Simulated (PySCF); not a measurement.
Zn(OMe)(SH) (CH4OSZn), SMILES C[O][Zn][SH]. Atoms are numbered in the order given.

```xyz
8

Zn     0.0686     0.0525     0.0842
O      1.2745    -0.7759    -0.9290
C      1.0414    -1.4488    -2.1314
H      0.6284    -0.7978    -2.9310
H      1.9975    -1.8530    -2.5156
H      0.3506    -2.3127    -2.0294
S     -1.2492     1.1405     1.4363
H     -1.4910     0.0397     2.1895
```
Charge 0, spin multiplicity 1.

Coordinates come from a B3LYP-D3(BJ)/def2-SVP optimisation. The structure was generated by enumeration; whether it is a known compound was not checked. The values are those of a single conformer.

All values below come from PySCF with ωB97X/def2-TZVP.

ESP charges are fitted to the potential on shells at 1.4 to 2.0 van der Waals radii. Atomic charges (e):

```json
[
 {"atom": "Zn1", "Mulliken": "0.52", "meta-Löwdin": "1.22", "ESP fit": "0.74", "Löwdin": "0.19", "IAO": "1.34"},
 {"atom": "O2", "Mulliken": "-0.49", "meta-Löwdin": "-0.86", "ESP fit": "-0.55", "Löwdin": "-0.17", "IAO": "___"},
 {"atom": "C3", "Mulliken": "-0.12", "meta-Löwdin": "-0.09", "ESP fit": "-0.04", "Löwdin": "-0.40", "IAO": "-0.17"},
 {"atom": "H4", "Mulliken": "0.09", "meta-Löwdin": "0.09", "ESP fit": "0.06", "Löwdin": "0.10", "IAO": "0.11"},
 {"atom": "H5", "Mulliken": "0.11", "meta-Löwdin": "0.10", "ESP fit": "0.08", "Löwdin": "0.10", "IAO": "0.13"},
 {"atom": "H6", "Mulliken": "0.09", "meta-Löwdin": "0.09", "ESP fit": "0.03", "Löwdin": "0.10", "IAO": "0.11"},
 {"atom": "S7", "Mulliken": "-0.35", "meta-Löwdin": "-0.64", "ESP fit": "-0.46", "Löwdin": "0.01", "IAO": "___"},
 {"atom": "H8", "Mulliken": "0.16", "meta-Löwdin": "0.10", "ESP fit": "0.14", "Löwdin": "0.06", "IAO": "___"}
]
```

### Question
Complete the blanks. (Estimate from the structure and the level; the computed values follow.)

### Answer

- O2, IAO: -0.92
- S7, IAO: -0.69
- H8, IAO: 0.09
